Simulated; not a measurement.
Relaxation path of [H6NSi2]− (intended: bonds 6 H–Si, 2 N–Si) (torsions set: Si1-N2-Si3-H7 = 120 deg, H4-Si1-N2-Si3 = 120 deg). Level of theory: PBE/def2-TZVPD, restricted.

```xyz
9

Si     1.5137     0.3084     0.0078
N     -0.0280     0.2885    -0.6251
Si    -1.5463    -0.2219    -0.1648
H      2.4092    -0.4713    -0.8982
H      2.1908     1.6453     0.1379
H      1.7651    -0.2855     1.3638
H     -2.6295     0.8183    -0.0865
H     -1.4573    -0.7723     1.2193
H     -2.2179    -1.3094    -0.9542
```
Charge -1, spin multiplicity 1.

Energy above the end point at the optimiser's evaluations (trial steps that it rejected included):

| evaluation | kcal/mol |
|---|---|
| 1 | 3.42 |
| 3 | 0.24 |
| 5 | 0.20 |
| 7 | 0.18 |
| 9 | 0.16 |
| 11 | 0.16 |
| 14 | 0.05 |
| 16 | 0.02 |
| 18 | 0.00 |
| 20 | 0.00 |
| 22 | 0.00 |
| 24 | 0.00 |

Distances along the way (Å):

```tsv
evaluation	Si3–H8	Si1–H4	Si1–H6
1	1.49	1.49	1.50
5	1.53	1.53	1.53
10	1.53	1.53	1.53
14	1.53	1.54	1.53
19	1.53	1.53	1.53
24	1.53	1.53	1.53
```

Outcome: the intended bonds are there; minimum (essentially C2v; Cs at a tight symmetry tolerance).
